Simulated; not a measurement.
Species: the sulfur ion S+. Configuration: [Ne] 3s2 3p3. All-electron calculation, Dirac Kohn-Sham, PBE, spin-unpolarised, spherical densities, finite nucleus; open shells fill j = l - 1/2 first; Fermi nuclear charge, rms radius 3.2611 fm. Program: a radial shooting solver on a logarithmic mesh with Libxc functionals.

Normalised radial functions P(r) = r R(r) (large component), r in bohr:

r          2p1/2    3p1/2    3p3/2
0.003977  0.0024   0.0007   0.0006
0.005097  0.0037   0.0011   0.0010
0.006479  0.0058   0.0017   0.0015
0.008237  0.0091   0.0027   0.0024
0.01056   0.0144   0.0042   0.0039
0.01342   0.0225   0.0066   0.0062
0.01706   0.0349   0.0102   0.0097
0.02186   0.0546   0.0159   0.0153
0.02779   0.0836   0.0244   0.0236
0.03533   0.1267   0.0369   0.0359
0.04491   0.1892   0.0550   0.0538
0.05755   0.2809   0.0816   0.0801
0.07316   0.4024   0.1166   0.1148
0.093     0.5603   0.1615   0.1595
0.1192    0.7601   0.2173   0.2152
0.1515    0.9772   0.2754   0.2733
0.1926    1.1924   0.3274   0.3258
0.2468    1.3705   0.3575   0.3568
0.3138    1.4504   0.3423   0.3428
0.3989    1.3998   0.2630   0.2650
0.5111    1.2023   0.1029   0.1065
0.6498    0.9077  -0.1184  -0.1136
0.826     0.5845  -0.3705  -0.3654
1.059     0.3034  -0.6070  -0.6026
1.346     0.1272  -0.7507  -0.7481
1.711     0.0398  -0.7622  -0.7618
2.192     0.0081  -0.6375  -0.6390
2.787     0.0011  -0.4417  -0.4440
3.543     0.0001  -0.2490  -0.2512
4.54      0.0000  -0.1064  -0.1078
5.771     0.0000  -0.0339  -0.0345

2p1/2: eigenvalue -169.05 eV, 0 radial nodes, <r> = 0.441 bohr, 90 % of the charge inside 0.734 bohr. 3p1/2: eigenvalue -16.845 eV, 1 radial node at r = 0.576 bohr, <r> = 1.89 bohr, 90 % of the charge inside 2.93 bohr. 3p3/2: eigenvalue -16.746 eV, 1 radial node at r = 0.578 bohr, <r> = 1.90 bohr, 90 % of the charge inside 2.94 bohr.

Time and hardware: the calculation behind this took 0.07 s (wall time) on one thread (processor not recorded).
